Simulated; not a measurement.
Harmonic frequencies (cm⁻¹) at PBE0-D4/def2-TZVP from the program: 115, 237, 431, 527, 566, 683, 686, 769, 800, 853, 899, 915, 985, 990, 1020, 1090, 1156, 1186, 1268, 1268, 1345, 1386, 1445, 1481, 1516, 2212, 2218, 3014, 3052, 3067, 3091, 3103, 3135.

Which molecule is it?
A. `C1CO[SiH2]C1`
B. `CC(C)O[SiH]`
C. `C[SiH](F)[SiH2]N`
D. `CC[SiH]1CO1`

A.

Wall-clock times of runs on species here: PBE0-D4/def2-TZVP vibrational analysis (4 runs), 3.1 to 3.3 min each. They ran on 4 threads of Arm Neoverse V1 (where recorded). Some shared hosts; development build.
